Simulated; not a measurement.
Reactions of CH$_{7}$GeNO (`[NH2][GeH2][CH2]O`).

Program: an electronic-structure code. Geometries: PBE0-D4/def2-TZVP. ΔE: electronic, gas phase. CBS: MP2 limit from def2 TZ/QZ plus the TZ coupled-cluster correction, frozen cores. This one scheme is used for every species. DFT in def2-TZVPP. B3LYP here is the variant with VWN-RPA as its local correlation; programs differ in this. For Ge outer-core shells are correlated without core-valence functions, which leaves a few kJ/mol of doubt a bond. Scalar relativity is left out up to krypton. One conformer a species, not always the lowest.

```tsv
reaction	ωB97M-V (kJ/mol)	MP2/CBS(def2) (kJ/mol)	B3LYP-D4 (kJ/mol)	CCSD(T)/CBS(def2) (kJ/mol)
`[NH2][GeH2][CH2]O` + H₂ → `O[CH2][GeH3]` + NH₃	-10	-2	-10	-9
`[NH2][GeH2][CH2]O` + NH₃ → `N[CH2][GeH2][NH2]` + H₂O	-4	-14	-3	-11
`[NH2][GeH2][CH2]O` + `N[SiH2]S` → `OCN[SiH2]S` + `[NH2][GeH3]`	19	26	17	22
`[NH2][GeH2][CH2]O` + `C=N` → `C=[N][GeH2][NH2]` + CH₃OH	-22	-27	-25	-24
`[NH2][GeH2][CH2]O` + NH₃ → `[NH2][GeH2][NH2]` + CH₃OH	-23	-25	-24	-24
`[NH2][GeH2][CH2]O` + SiH₄ → `O[CH2][GeH2][SiH3]` + NH₃	-2	-2	-5	-6
```

Largest T1 diagnostic: 0.012, for `C=[N][GeH2][NH2]`.

Wall-clock times of runs on species here (2 to 12 atoms): PBE0-D4/def2-TZVPP single point (15 runs), 0.05 to 4.9 s each; CCSD(T)/def2-TZVPP single point (15 runs), 0.1 s to 4.8 min each. They ran on 2 to 4 threads of various AMD EPYC and Arm Neoverse processors (where recorded). Some hosts were shared, so the times are rough. The program was a development build.
